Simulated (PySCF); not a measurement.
¹⁹F chemical shifts

One conformer, one averaged value for each set of equivalent atoms, relativity neglected, gas phase. Shieldings: GIAO PBE0/pcSseg-1; coordinates at the GFN2-xTB level; PySCF 2.14.

Shieldings were converted by a linear fit to measured shifts: ¹⁹F (scatter 6.0 ppm rms, 7.0 ppm with the 5 outliers that the fit left out vs CFCl3, solution or neat liquid, with a term for F on sp3 carbon). A few per cent of atoms miss by over 2 rms, more outside the fitted compound classes.

**Question.** Order these by ¹⁹F shift, lowest first.
A. C=C(COC)C[C@H](F)Cl
B. C#C[C@@H](F)C[C@H]([SiH3])CO[SiH3]
C. C=C[Si@@H]1[C@@H](CF)C[Si@H]1OC
D. C[SiH2]C(=O)[C@@H]1CC[SiH2][C@H]1F
E. C#C[C@@H](F)C[C@@H]([SiH3])CO[SiH3]

**Answer.** D (-225.0 ppm, fluorine on an sp3 carbon), C (-202.8 ppm, fluorine on an sp3 carbon), B (-187.7 ppm, fluorine on an sp3 carbon), E (-173.6 ppm, fluorine on an sp3 carbon), A (-135.8 ppm, fluorine on an sp3 carbon).

Cost: 5 timed runs behind this (PBE0/pcSseg-1 NMR shielding; inputs of 19 to 23 atoms) needed 42 s to 2.5 min of wall time each (median 2.5 min), on one thread of Arm Neoverse N1 or Arm Neoverse V1. The hosts were shared with other jobs.
